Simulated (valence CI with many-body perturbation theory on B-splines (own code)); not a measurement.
Values are calculated unless marked as measured or tabulated.
# Bh93+: magnetic and hyperfine properties of the levels

Method: valence CI with perturbative core correlation (CI+MBPT): four valence electrons over a frozen Dirac-Fock core [Ne], radial functions for each j: 11 s, 11 p, 9 d, 7 f, 5 g, 2 h, 1 i, with the one-electron correlation potential Σ1 (screened to all orders), the two-electron term Σ2, the three-electron term Σ3, Breit, model QED; selected single and double excitations, second order for the rest (own B-spline code, finite nucleus).

No measured spectrum was set against this ion. As an estimate, large intervals hold to a few tenths of a per cent, small ones and those within an open d or f shell to about a per cent.

A/g_I is the dipole constant over the nuclear g factor μ/I (μ in nuclear magnetons, uniformly magnetised nucleus), B/Q the quadrupole constant per barn. Both hold the static response of the core; the bare values leave it out. Large factors of s and p1/2 electrons are usually good to 5 to 10 %; those of open d and f shells near neutrality can be off by tens of per cent, and small factors of p3/2, d and f electrons come from cancelling terms and can be off by a factor of two or in sign, in half-filled shells by more. B is blank for J = 1/2, where it vanishes, and for nearly pure S terms. Energies count from the lowest level. Levels with J = 0 are left out.

Levels are named by their leading jj configuration (3d3/2^4 stands for four electrons in 3d with j = 3/2), which in mixed levels can hold well under half, so a name can repeat and another be missing. Letters in brackets count levels of one name in rising energy.

| Level | E (eV) | g | A/g_I (MHz) | A/g_I bare | B/Q (MHz/b) | B/Q bare |
| --- | --- | --- | --- | --- | --- | --- |
| (3s^2 3p1/2 3p3/2) J=1 | 2300.7 | 1.474 | -3910000 | -3850000 | 915000 | 906000 |
| (3s^2 3p1/2 3p3/2) J=2 | 2313.3 | 1.134 | 5520000 | 5440000 | 1780000 | 1770000 |
| (3s 3p1/2^2 3p3/2) J=2 | 2616.0 | 1.453 | 1.23e+07 | 1.21e+07 | 1740000 | 1720000 |
| (3s 3p1/2^2 3p3/2) J=1 | 2648.7 | 1.020 | -8880000 | -8720000 | 728000 | 722000 |
| (3s^2 3p1/2 3d3/2) J=2 | 2652.6 | 0.753 | 5470000 | 5410000 | 412000 | 418000 |
| (3s^2 3p1/2 3d3/2) J=1 | 2741.6 | 0.912 | -6500000 | -6380000 | 416000 | 415000 |
| (3s 3p1/2^2 3d3/2) J=1 | 2976.5 | 0.460 | -1.14e+07 | -1.12e+07 | 167000 | 171000 |
| (3s 3p1/2^2 3d3/2) J=2 | 2989.6 | 1.077 | 1.23e+07 | 1.21e+07 | 331000 | 338000 |
| (3s^2 3p1/2 3d5/2) J=2 | 3128.2 | 1.264 | -3010000 | -2950000 | 265000 | 266000 |
| (3s^2 3p1/2 3d5/2) J=3 | 3132.7 | 1.081 | 3410000 | 3370000 | 300000 | 302000 |
| (3s 3p1/2^2 3d5/2) J=3 | 3444.7 | 1.308 | 8120000 | 8000000 | 292000 | 294000 |
| (3s 3p1/2^2 3d5/2) J=2 | 3469.3 | 1.030 | -7790000 | -7640000 | 240000 | 242000 |
| (3s^2 3p3/2^2) J=2 | 4629.8 | 1.301 | 821000 | 813000 | 48500 | 47900 |
| (3s 3p1/2 3p3/2^2) J=2 [a] | 4896.5 | 1.490 | 6210000 | 6110000 | 128000 | 126000 |
| (3s 3p1/2 3p3/2^2) J=3 | 4928.7 | 1.288 | 1.12e+07 | 1.11e+07 | 97800 | 97200 |
| (3s 3p1/2 3p3/2^2) J=2 [b] | 4958.2 | 1.105 | 2180000 | 2160000 | -5550 | -5150 |
| (3s 3p1/2 3p3/2^2) J=1 [a] | 4964.1 | 1.214 | 5430000 | 5350000 | -1120000 | -1110000 |
| (3s 3p1/2 3p3/2^2) J=1 [b] | 4990.9 | 1.301 | 1.18e+07 | 1.17e+07 | 1070000 | 1060000 |
| (3s^2 3p3/2 3d3/2) J=3 | 5017.1 | 1.052 | 1140000 | 1140000 | 2060000 | 2050000 |
| (3s^2 3p3/2 3d3/2) J=1 | 5038.7 | 1.130 | 1370000 | 1360000 | -961000 | -955000 |
| (3s^2 3p3/2 3d3/2) J=2 | 5042.2 | 1.037 | -648000 | -619000 | -82300 | -81500 |
| (3s 3p1/2 3p3/2 3d3/2) J=2 [a] | 5231.7 | 1.065 | 2410000 | 2380000 | -117000 | -116000 |
| (3s 3p1/2 3p3/2 3d3/2) J=1 [a] | 5242.3 | 1.071 | 3720000 | 3680000 | -823000 | -819000 |
| (3s 3p1/2 3p3/2 3d3/2) J=3 [a] | 5251.6 | 1.090 | 7070000 | 6970000 | 797000 | 793000 |
| (3s 3p1/2 3p3/2 3d3/2) J=4 | 5279.8 | 1.110 | 8890000 | 8760000 | 2030000 | 2020000 |
| (3s 3p1/2 3p3/2 3d3/2) J=2 [b] | 5283.7 | 1.251 | 6900000 | 6790000 | -96200 | -98000 |
| (3s 3p1/2 3p3/2 3d3/2) J=2 [c] | 5298.7 | 0.898 | 6140000 | 6060000 | -626000 | -617000 |
| (3s 3p1/2 3p3/2 3d3/2) J=3 [b] | 5316.4 | 1.078 | 5210000 | 5140000 | 1290000 | 1280000 |
| (3s 3p1/2 3p3/2 3d3/2) J=1 [b] | 5325.6 | 1.222 | 1.76e+07 | 1.74e+07 | 561000 | 559000 |
| (3s 3p1/2 3p3/2 3d3/2) J=3 [c] | 5328.3 | 1.063 | 3350000 | 3310000 | 1710000 | 1700000 |
| (3s 3p1/2 3p3/2 3d3/2) J=1 [c] | 5330.4 | 1.139 | 1.72e+07 | 1.69e+07 | 443000 | 441000 |
| (3s 3p1/2 3p3/2 3d3/2) J=2 [d] | 5339.6 | 1.211 | 1220000 | 1220000 | 1040000 | 1030000 |
| (3s 3p1/2 3p3/2 3d3/2) J=2 [e] | 5371.2 | 0.983 | -784000 | -754000 | 96700 | 99600 |
| (3s 3p1/2 3p3/2 3d3/2) J=1 [d] | 5379.7 | 0.994 | -2980000 | -2920000 | -697000 | -694000 |

Timing: the calculation behind this took 3.2 min (wall time) on one thread of Arm Neoverse V2. The host was shared with other jobs.
